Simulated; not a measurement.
C4H6Cl2O2Ti, SMILES `[CH3][Ti-]1([Cl])([Cl])[O]C=CC=[O+]1` at its PBE0-D4/def2-TZVP geometry, where that method's forces vanish. Total charge 0; spin multiplicity 1.

```xyz
15

C     0.2754    1.1105    2.0309
Ti    0.0530    1.3290   -0.0072
Cl    1.7580    2.7553   -0.1206
Cl   -1.6873    2.5810   -0.4940
O    -1.1051   -0.3329    0.2298
C    -1.1080   -1.4709   -0.3015
C    -0.1939   -1.8989   -1.2634
C     0.7721   -1.0267   -1.7199
O     0.9290    0.1686   -1.3152
H     0.5368    2.0756    2.4651
H     1.1006    0.4045    2.1768
H    -0.6422    0.7116    2.4630
H    -1.8981   -2.1572    0.0238
H    -0.2599   -2.8971   -1.6706
H     1.4697   -1.3524   -2.4970
```

**Question.** What forces (eV/Å) does PBE-D4/def2-TZVPP give on these atoms? (Estimate.)

**Answer.** The program gave:
```
C1  -0.007 -0.040  0.145
Ti2 -0.011  0.125 -0.071
Cl3  0.211  0.172 -0.028
Cl4 -0.226  0.163 -0.087
O5  -0.128  0.715  0.441
C6  -0.144 -0.659 -0.166
C7  -0.053 -0.164 -0.008
C8   0.116 -0.474 -0.299
O9   0.254  0.670  0.044
H10  0.047  0.189  0.090
H11  0.154 -0.135  0.042
H12 -0.166 -0.080  0.116
H13 -0.195 -0.176  0.068
H14 -0.016 -0.230 -0.094
H15  0.166 -0.077 -0.194
```

Wall times of runs on this molecule (15 atoms): PBE0-D4/def2-TZVPP single point, 8 s; PBE-D4/def2-TZVPP single point, 12 s; PBE0-D4/def2-TZVP relaxation, 58 s; PBE0-D4/def2-TZVP vibrational analysis, 4.3 min. They ran on one NVIDIA H100 GPU, with 5 threads of AMD EPYC 7R13. The hosts and some GPUs were shared with other jobs. The program was a development build.
